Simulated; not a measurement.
Removal energies from the tennessine ion Ts5+, [Rn] 5f14 6d10 7s2, by Delta-SCF beside the eigenvalue of the level emptied. Method: scalar-relativistic Kohn-Sham, PBEsol, spin-polarised, spherical densities, finite nucleus; Fermi nuclear charge, rms radius of each element as measured or else 0.836 A^(1/3) + 0.57 fm; computed with a radial shooting solver on a logarithmic mesh with Libxc functionals. Open shells are filled with parallel spins first.

removed from     final configuration  Delta-SCF (eV)  -eigenvalue (eV)
7s                [Rn] 5f14 6d10 7s1          77.920            71.976
6d                 [Rn] 5f14 6d9 7s2          88.455            80.796
6p            [Hg] 5f14 6p5 6d10 7s2          162.34            153.45
5f                [Rn] 5f13 6d10 7s2          203.51            190.81

Time and hardware: 5 timed runs behind this took 0.48 to 0.5 s of wall time each (median 0.48 s), on one thread (processor not recorded).
